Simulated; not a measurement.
C$_{3}$H$_{9}$O$_{2}$Si, charge -1, singlet, geometry from GFN2-xTB (a state made from the parent by changing its charge) (a gas-phase anion, which may not be bound at this level); CCSD(T)/STO-3G.

The program was given this input:
Input:
```yaml
crystal:
  periodic: [false, false, false]
  atoms:
    - {symbol: C, position_ang: [2.25448555, 0.05120584, -0.17381377]}
    - {symbol: O, position_ang: [1.07759142, -0.59164621, -0.46347179]}
    - {symbol: Si, position_ang: [-0.35498896, 0.03193566, 0.22413356]}
    - {symbol: C, position_ang: [-0.94097293, 1.34483251, -1.06799139]}
    - {symbol: C, position_ang: [-1.51329180, -1.45706117, -0.10439502]}
    - {symbol: O, position_ang: [-0.21804898, 0.54407629, 1.67102667]}
    - {symbol: H, position_ang: [2.28590263, 0.36571020, 0.87544644]}
    - {symbol: H, position_ang: [3.09944404, -0.62348737, -0.37033015]}
    - {symbol: H, position_ang: [2.38479441, 0.95363432, -0.79310480]}
    - {symbol: H, position_ang: [-1.95318039, 1.67516891, -0.84418045]}
    - {symbol: H, position_ang: [-0.93425768, 0.97435378, -2.09129606]}
    - {symbol: H, position_ang: [-0.30174571, 2.22585811, -1.03406564]}
    - {symbol: H, position_ang: [-1.30463526, -2.26700491, 0.58903886]}
    - {symbol: H, position_ang: [-2.54351852, -1.14882038, 0.05949363]}
    - {symbol: H, position_ang: [-1.44062231, -1.85581587, -1.11210942]}
basis:
  gaussian:
    orbitals: STO-3G
total_charge: -1
magnetization: {spin_polarized: false}
correlation: {method: ccsd_t}
```

It wrote (shortened):

```
Functional definition: HF
581 factors; integrals over basis functions are off by at most 3.0e-5 eV
mean field evaluation 1: about -14977.1960 eV, gradient 3.6e1 eV
mean field evaluation 2: about -14977.4365 eV, gradient 3.6e1 eV
mean field evaluation 4: about -14982.6396 eV, gradient 3.5e0 eV
mean field evaluation 8: about -14982.7003 eV, gradient 6.7e-2 eV
mean field evaluation 16: about -14982.4328 eV, gradient 1.1e0 eV
mean field -14982.70032304 eV, -550.6040812327 hartree, gradient 2.5e-6 eV, S^2 0.000000; 0 other end points of the search recorded, 0 dependent functions left out
10 core orbitals not correlated
reference -14982.70032304 eV, -550.6040812327 hartree; 19, 19 occupied and 14, 14 virtual orbitals, 581 factors
second order -7.17400595 eV of doubles, -0.00000000 eV of singles
cycle   1  -8.26593355 eV  change    -1.1e0 eV  update   1.3e-1
cycle   2  -8.83086916 eV  change   -5.6e-1 eV  update   4.2e-2
cycle   3  -9.04674500 eV  change   -2.2e-1 eV  update   2.4e-2
cycle   4  -9.05876089 eV  change   -1.2e-2 eV  update   4.5e-3
cycle   5  -9.05749815 eV  change    1.3e-3 eV  update   1.7e-3
cycle   6  -9.05666704 eV  change    8.3e-4 eV  update   5.3e-4
cycle   7  -9.05626585 eV  change    4.0e-4 eV  update   1.8e-4
cycle   8  -9.05614274 eV  change    1.2e-4 eV  update   6.4e-5
cycle   9  -9.05615237 eV  change   -9.6e-6 eV  update   2.0e-5
perturbative correction -0.26160690 eV, -0.0096138763 hartree
Total energy: -14992.01808231 eV, -550.9465025700 hartree
```
